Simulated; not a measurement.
Question: Successive ionisation energies (eV) of one element, from differences of total energies of ions in their ground configurations, starting at charge 0: 5.486, 10.493, 33.858, 44.150, 54.770, 68.403, 80.130, 92.020, 128.56, 143.94, 208.70, 231.09, 253.93, 277.16, 300.73, 330.79, 355.75, 381.08, 406.73, 432.65, 565.31, 594.35. All-electron calculation, scalar-relativistic Kohn-Sham, LDA (Slater exchange, VWN5 correlation), spin-polarised, spherical densities, finite nucleus; open shells are filled with parallel spins first (spin-orbit coupling, left out, can overturn this in heavy ions); Fermi nuclear charge, rms radius 5.7211 fm. Program: a radial shooting solver on a logarithmic mesh with Libxc functionals. Which element is it?

Answer: Radium (Z = 88). The first species listed is Ra in [Rn] 7s2, the last Ra21+ in [Kr] 4d10 4f14 5s2 5p5.

Run times: 23 timed runs behind this took 0.26 to 0.33 s of wall time each (median 0.28 s), on one thread (processor not recorded).
